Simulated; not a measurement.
Consider the cleavage of the B–Si bond: `CB[SiH2]Cl` + NH₃ → `CBN` + `[SiH3]Cl`.

Gas-phase electronic energies from the program, PBE0-D4/def2-TZVP geometries. CCSD(T)/CBS adds triple-zeta CCSD(T) − MP2 to the extrapolated MP2 energy (def2 sets, frozen cores). This one scheme is used for every species. DFT in def2-TZVPP. HSE06 is defined as in plane-wave codes. One conformer a species, not always the lowest.

```csv
level,ΔE (kJ/mol)
revPBE-D4,-149.8
PBE0-D4,-154.6
BHLYP-D4,-164.1
r2SCAN,-159.8
HSE06,-157.2
HF/def2-QZVPP,-168.0
SCS-MP2/def2-QZVPP,-164.8
HF/CBS(def2),-168.0
```

Problem. What does CCSD(T)/CBS give? (Best estimate.)

Solution. The program gave: -158.0 kJ/mol. The listed levels differ from it by 8.2, 3.4, -6.1, -1.8, 0.8, -10.0, -6.8, -10.0 kJ/mol.

Largest T1 diagnostic among the species: 0.011.

The D4 term adds +4.2 kJ/mol with B3LYP and +2.5 kJ/mol with PBE0; it sums over pairs of atoms, weighted by their polarisabilities, and B3LYP, whose exchange is more repulsive, gets the larger term. At CCSD(T), def2-SVP lies −22.5 kJ/mol from the extrapolated value and def2-TZVPP −2.8 kJ/mol. Leaving LDA and LC-ωPBE aside and taking each functional with its dispersion term where it has one, the values, not all of them listed here, spread over 17.5 kJ/mol, from CAM-B3LYP-D4 to revPBE-D4. LDA lies −11.1 kJ/mol from PBE without D4.

B3LYP here is the variant with VWN-RPA as its local correlation; programs differ in this.

CCSD(T)/CBS has its own doubt, a few kJ/mol and more with outer-core shells, so smaller differences from it don't rank the levels.

Wall times of runs on species here (4 to 10 atoms): CCSD(T)/def2-SVP single point (4 runs), 0.51 to 4 s each; BHLYP-D4/def2-TZVPP single point (4 runs), 0.97 to 4.8 s each; PBE0-D4/def2-TZVP relaxation (4 runs), 2.4 s to 1.9 min each; PBE0-D4/def2-TZVP vibrational analysis (4 runs), 7.5 s to 3 min each. They ran on 2 threads of AMD EPYC 7R13 or Arm Neoverse V1 (where recorded). Some hosts were shared, and the program was a development build.
